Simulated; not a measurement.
A set of 12 reactions (group exchange), with CCSD(T)/CBS values in kJ/mol:

```json
{"reaction": "`[NH2][GeH2][O]BF` + `NC[SiH3]` → `NC[SiH2]BF` + `[NH2][GeH2][OH]`", "ΔE": "196.1"}
{"reaction": "`[SiH3][O][GeH2][SiH3]` + `C[SiH2]CF` → `C[SiH]([SiH3])CF` + `[OH][GeH2][SiH3]`", "ΔE": "103.7"}
{"reaction": "`[BH2][AlH][BH]O` + `FCCl` → `OBC(F)Cl` + `[BH2][AlH2]`", "ΔE": "-45.4"}
{"reaction": "`B[CH]([GaH2])CO` + CH₄ → `BC(C)CO` + `[GaH3]`", "ΔE": "130.0"}
{"reaction": "`O[BH][GaH2]` + SiH₄ → `[SiH3][BH][GaH2]` + H₂O", "ΔE": "135.2"}
{"reaction": "`FCC1=CS1` + CH₄ → `CCC1=CS1` + H–F", "ΔE": "-62.6"}
{"reaction": "`[F][InH2]` + `CC(C)F` → `[F][InH][F]` + `CCC`", "ΔE": "-121.3"}
{"reaction": "`BC(C)=N` + `CF` → `BC(=N)CF` + CH₄", "ΔE": "-5.5"}
{"reaction": "`ClC[SiH](Cl)I` + CH₄ → `C[SiH](Cl)I` + `CCl`", "ΔE": "-6.9"}
{"reaction": "`CN(C)BF` + CH₄ → `CBN(C)C` + H–F", "ΔE": "137.6"}
{"reaction": "`[F][GeH2][I]` + CH₄ → `[CH3][GeH2][I]` + H–F", "ΔE": "57.9"}
{"reaction": "`O[SiH2]N[SiH](O)F` + CH₄ → `C[SiH](O)N[SiH2]O` + H–F", "ΔE": "157.7"}
```

Program: an electronic-structure code. Geometries: PBE0-D4/def2-TZVP. ΔE: electronic, gas phase. CCSD(T)/CBS adds triple-zeta CCSD(T) − MP2 to the extrapolated MP2 energy (def2 sets, frozen cores). This one scheme is used for every species. DFT in def2-TZVPP. Elements past krypton have def2 core potentials. For Ga, Ge, I, In outer-core shells are correlated without core-valence functions, which leaves a few kJ/mol of doubt a bond. Scalar relativity is left out up to krypton. One conformer a species, not always the lowest. Close contacts that the SMILES don't draw, and that count in the energies: O···Ga 2.13 Å in `B[CH]([GaH2])CO`; O···B 1.76 Å in `BC(C)CO`.

Q: Give the mean, mean absolute and largest difference (level minus CCSD(T)/CBS, kJ/mol) for: PBE-D4, r2SCAN-D4, ωB97X-V, ωB97M-V, B2PLYP, PBE, HF/def2-TZVPP, SCS-MP2/def2-TZVPP, CCSD/def2-TZVPP, HF/def2-QZVPP, MP2/def2-QZVPP, SCS-MP2/def2-QZVPP, HF/CBS(def2), MP2/CBS(def2). (Estimate.)

A: The calculation gave: 
| level | mean | mean absolute | largest |
| --- | --- | --- | --- |
| PBE-D4 | -1.4 | 9.1 | -29.0 |
| r2SCAN-D4 | 4.2 | 6.4 | 17.1 |
| ωB97X-V | 2.8 | 7.5 | -16.9 |
| ωB97M-V | 3.7 | 7.5 | 12.9 |
| B2PLYP | 6.5 | 8.0 | 16.9 |
| PBE | 0.2 | 10.0 | -27.6 |
| HF/def2-TZVPP | 13.4 | 18.6 | 31.5 |
| SCS-MP2/def2-TZVPP | 4.6 | 6.1 | 14.8 |
| CCSD/def2-TZVPP | 3.1 | 5.0 | 9.0 |
| HF/def2-QZVPP | 13.6 | 19.0 | 32.1 |
| MP2/def2-QZVPP | 0.5 | 4.4 | -9.1 |
| SCS-MP2/def2-QZVPP | 3.4 | 5.3 | 13.1 |
| HF/CBS(def2) | 13.6 | 19.0 | 32.4 |
| MP2/CBS(def2) | -0.5 | 4.9 | -11.0 |

The largest T1 diagnostic in the set is 0.017, for `[F][InH][F]` (customary mark 0.02).

CCSD(T)/CBS is a level of theory with its own doubt, and the functionals carry their triple-zeta basis error, so these figures describe this set and don't rank the functionals.

Wall-clock times of runs on species here (2 to 15 atoms): PBE-D4/def2-TZVPP single point (39 runs), 0.2 to 15 s each on 2 to 4 threads, plus one NVIDIA H100 GPU for 3 of the runs; r2SCAN-D4/def2-TZVPP single point (39 runs), 0.45 to 13 s each on 2 to 4 threads, plus one NVIDIA H100 GPU for 3 of the runs; B97M-V/def2-TZVPP single point (31 runs), 0.45 to 15 s each on 2 to 4 threads; CCSD(T)/def2-QZVPP single point (11 runs), 0.75 s to 3.7 min each on 2 to 4 threads, plus one NVIDIA H100 GPU for one of the runs; MP2/def2-QZVPP single point (28 runs), 4.5 to 54 s each on 2 to 4 threads, plus one NVIDIA H100 GPU for 4 of the runs; PBE0-D4/def2-TZVP vibrational analysis (31 runs), 0.8 s to 3.1 min each on 2 to 4 threads, plus one NVIDIA H100 GPU for one of the runs. They ran on various AMD EPYC, Arm Neoverse and Intel Xeon processors (where recorded). Some hosts and some GPUs were shared, and the program was a development build.
